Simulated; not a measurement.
## Energy profile

The step: C₂H₇AlClN ([CH3][NH][Al]([CH3])[Cl]) → CH₂AlCl ([CH2][Al][Cl]) + CH₅N ([CH3][NH2]) (still joined by a long Al–N bond); bonds formed: N2–H5; bonds broken: C4–H5; bonds weakened to dative contacts: Al1–N2 (atoms numbered as in the saddle structure below).

Al1  (-1.230, 0.233, 0.668)
N2  (-0.021, -0.512, -0.633)
C3  (1.160, -1.225, -0.159)
C4  (-0.678, 1.916, 0.131)
H5  (0.149, 0.724, -0.523)
Cl6  (-1.840, -1.080, 2.189)
H7  (-0.337, -0.863, -1.528)
H8  (0.924, -2.237, 0.178)
H9  (1.932, -1.278, -0.930)
H10  (1.581, -0.681, 0.693)
H11  (-1.044, 2.213, -0.860)
H12  (-0.595, 2.788, 0.775)
(Å)

Electronic energies by CCSD(T) at an estimated basis limit (MP2 extrapolated from triple and quadruple zeta, plus CCSD(T) − MP2 in triple zeta), on PBE0-D4/def2-TZVP structures; C$_{2}$H$_{7}$AlClN, closed shell; no counterpoise correction. Basis: def2-TZVPP and def2-QZVPP; cores frozen in the correlated methods. Extrapolation: Hartree–Fock as exp(−7.88 √X), correlation as X^−2.97.

(1) Give the profile in kcal/mol, counted from the start structure. (To be estimated.)

No T1 diagnostic of these runs exceeds 0.015. The restricted Hartree–Fock reference is unstable towards an unrestricted one at one or more of these structures.

Results:

(1) Computed:
```
                                                                                                                                                      point  kcal/mol
                                                                                                                                            start structure      0.00
                                                                                                                                                     saddle     72.40
                                                                                                                                              end structure     53.69
separated: CH$_{2}$AlCl (linked as [CH2][Al][Cl]; Al1, C4, Cl6, H11, H12; singlet) + CH$_{5}$N (linked as [CH3][NH2]; N2, C3, H5, H7, H8, H9, H10; singlet)     92.97
```

For scale, one of the runs: CCSD(T)/def2-TZVPP, 275 basis functions, launched by `dft run in.yaml --threads 8 --pin off --events-out ev --progress --plain --max-ram 19148MiB`. Hardware: 8 CPU threads of an Arm Neoverse V1, shared host. Wall time 2.1 min; peak host memory 7.3 GiB.
